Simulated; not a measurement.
Reactions of `CC(C)(C)C[SiH3]`.

Program: an electronic-structure code. Geometries: PBE0-D4/def2-TZVP. ΔE: electronic, gas phase. CBS: MP2 limit from def2 TZ/QZ plus the TZ coupled-cluster correction, frozen cores. This one scheme is used for every species. DFT in def2-TZVPP. def2 core potentials past Kr. For Br, Ga, In outer-core shells are correlated without core-valence functions, which leaves a few kJ/mol of doubt a bond. Scalar relativity is left out up to krypton. One conformer a species, not always the lowest.

```json
{"reaction": "`CC(C)(C)C[SiH3]` + `BNCC=C` → `BN([SiH3])CC=C` + `CC(C)(C)C`", "ωB97M-V (kcal/mol)": "-10.9", "HF/CBS(def2) (kcal/mol)": "-13.5"}
{"reaction": "`CC(C)(C)C[SiH3]` + `CCS` → `CCS[SiH3]` + `CC(C)(C)C`", "ωB97M-V (kcal/mol)": "-15.7", "HF/CBS(def2) (kcal/mol)": "-18.3"}
{"reaction": "`CC(C)(C)C[SiH3]` + `C[O][Ga]([OH])[Br]` → `C[O][Ga]([Br])[O][SiH3]` + `CC(C)(C)C`", "ωB97M-V (kcal/mol)": "-25.9", "HF/CBS(def2) (kcal/mol)": "-34.7"}
{"reaction": "`CC(C)(C)C[SiH3]` + `[F][GaH][F]` → `CC(C)(C)[CH2][Ga]([F])[F]` + SiH₄", "ωB97M-V (kcal/mol)": "-3.0", "HF/CBS(def2) (kcal/mol)": "-1.7"}
{"reaction": "`CC(C)(C)C[SiH3]` + `BNCC` → `BN(CC)C(C)(C)C` + `C[SiH3]`", "ωB97M-V (kcal/mol)": "4.4", "HF/CBS(def2) (kcal/mol)": "8.2"}
{"reaction": "`CC(C)(C)C[SiH3]` + `C1O[SiH2][SiH2]1` → `[SiH3][SiH]1CO[SiH2]1` + `CC(C)(C)C`", "ωB97M-V (kcal/mol)": "-4.1", "HF/CBS(def2) (kcal/mol)": "-5.2"}
{"reaction": "`CC(C)(C)C[SiH3]` + `BO` → `BOC[SiH3]` + `CC(C)C`", "ωB97M-V (kcal/mol)": "14.9", "HF/CBS(def2) (kcal/mol)": "8.8"}
{"reaction": "`CC(C)(C)C[SiH3]` + `NC([SiH3])S` → `NC([SiH3])S[SiH3]` + `CC(C)(C)C`", "ωB97M-V (kcal/mol)": "-16.5", "HF/CBS(def2) (kcal/mol)": "-18.3"}
{"reaction": "`CC(C)(C)C[SiH3]` + `[OH][GaH][Br]` → `[SiH3][O][GaH][Br]` + `CC(C)(C)C`", "ωB97M-V (kcal/mol)": "-26.0", "HF/CBS(def2) (kcal/mol)": "-34.6"}
{"reaction": "`CC(C)(C)C[SiH3]` + `[OH][InH2]` → `[OH][InH][CH2][SiH3]` + `CC(C)C`", "ωB97M-V (kcal/mol)": "-8.2", "HF/CBS(def2) (kcal/mol)": "-11.2"}
```

(1) Give the CCSD(T)/CBS values in the same order. (Best estimate.)

Largest T1 diagnostic: 0.017, for `[OH][InH2]`.

Results:

(1) The calculation gave: -11.5, -16.2, -26.5, -4.8, 4.2, -5.4, 15.9, -17.1, -26.6, -10.2 kcal/mol.

Wall times of runs on species here (4 to 24 atoms): PBE0-D4/def2-TZVPP single point (25 runs), 0.45 to 15 s each on 2 to 4 threads, plus one NVIDIA H100 GPU for 6 of the runs; wB97M-V/def2-TZVPP single point (25 runs), 2.2 to 27 s each on 2 to 4 threads, plus one NVIDIA H100 GPU for 6 of the runs; PBE0-D4/def2-TZVP relaxation (25 runs), 2 s to 2.7 min each on 2 to 4 threads, plus one NVIDIA H100 GPU for 7 of the runs; PBE0-D4/def2-TZVP vibrational analysis (17 runs), 9 s to 9.2 min each on 2 to 4 threads, plus one NVIDIA H100 GPU for one of the runs. They ran on various AMD EPYC, Arm Neoverse and Intel Xeon processors (where recorded). Some hosts and some GPUs were shared with other jobs. The program was a development build.
